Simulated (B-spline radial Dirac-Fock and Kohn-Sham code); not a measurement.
## Binding energies of Md⁹¹⁺

System: Md⁹¹⁺ in the configuration [He] 2s2 2p6; nuclear rms radius 5.8921 fm (A = 258).

The computed values come from an atomic code on a B-spline grid: Dirac-Fock (average of configuration) total-energy differences with a finite nucleus, the Breit interaction including its frequency dependence, and self-energy and vacuum-polarisation corrections. Correlation and solid-state effects are left out. Energies are counted from the vacuum level.

All terms are in eV, carry their sign (relaxation lowers the binding energy) and add up to the binding energy; ⟨r⟩ is the mean radius of the orbital in the initial state.

```
  subshell  −ε (Koopmans)  relaxation    Gaunt  retardation      QED  binding energy  ⟨r⟩ (bohr)
    K (1s)       156954.2      -31.58  -691.73        59.39  -361.62        155928.7       0.012
   L1 (2s)        38242.2       -3.61   -84.80         5.68   -66.36         38093.1       0.048
L2 (2p1/2)        37447.6       -6.42  -146.84        10.33   -10.02               ?       0.038
L3 (2p3/2)        31088.7       -3.14   -82.30        21.44   -10.78         31013.9       0.049
```

**Question.** Which binding energy belongs in the row of L2 (2p1/2)?

**Answer.** 37294.6 eV, the sum of the terms in that row (to rounding).

For the deepest level, K (1s), the Breit terms make up -0.406 % of the binding energy, QED -0.232 % and orbital relaxation -0.020 %.

Going to the tabulated ground configuration of the next ion removes an electron from L3 (2p3/2), computed at 31013.9 eV. NIST lists 31000 ± 300 eV as the ionisation energy of this species (theoretical), -13.87 eV from the computed value, within the stated uncertainty.
